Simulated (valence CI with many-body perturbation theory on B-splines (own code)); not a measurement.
## Questions on Bk LXVII

Calculated by configuration interaction combined with many-body perturbation theory (CI+MBPT): three valence electrons over a frozen Dirac-Fock core [Ar] 3d10, radial functions for each j: 9 s, 9 p, 8 d, 6 f, 3 g, 1 h, with the one-electron correlation potential Σ1, the two-electron term Σ2, the three-electron term Σ3, Breit, model QED; selected CI, second order for the rest, scaled by the run's own slope (own B-spline code, finite nucleus).

No measured spectrum was set against this ion. As an estimate, large intervals hold to a few tenths of a per cent, small ones and those within an open d or f shell to about a per cent.

Levels are named by their leading jj configuration (3d3/2^4 stands for four electrons in 3d with j = 3/2), which in mixed levels can hold well under half, so a name can repeat and another be missing.

Rates and lifetimes use the calculated energies. Strong lines usually hold to 10 to 20 %, long lifetimes can be off by a factor of two.

Question: What is the ground level?

Answer: (4s^2 4p1/2) J=1/2, composition 100 % 4s²4p ²P°, g = 0.651.

Question: How well does LS coupling describe the low levels?

Answer: Among the lowest 20 levels the leading LS term, summed over configurations, holds 63 % on average. For single configurations the figures are 62 % in LS and 98 % in jj coupling. Terms mix most in the J = 3/2 level at 835.3 eV, where the leading one holds 32 %.

Question: What is the ionisation energy?

Answer: 5037.5 eV; NIST lists 5040 ± 40 eV (theoretical).

Question: Name the longest-lived excited levels whose lifetime is computed, and their main decay.

Answer: (4s^2 4p3/2) J=3/2 at 422.6 eV lives 1.02 ns, mostly by E1 to (4s 4p1/2^2) J=1/2.

Question: What are the static dipole polarisabilities of the lowest levels?

Answer: (4s^2 4p1/2) J=1/2 0.00649 bohr³, of which the core gives 0.000539.

Cost: the calculation behind this took 29 s of wall time on one thread of Arm Neoverse V2. The host was shared with other jobs, which can slow a run.
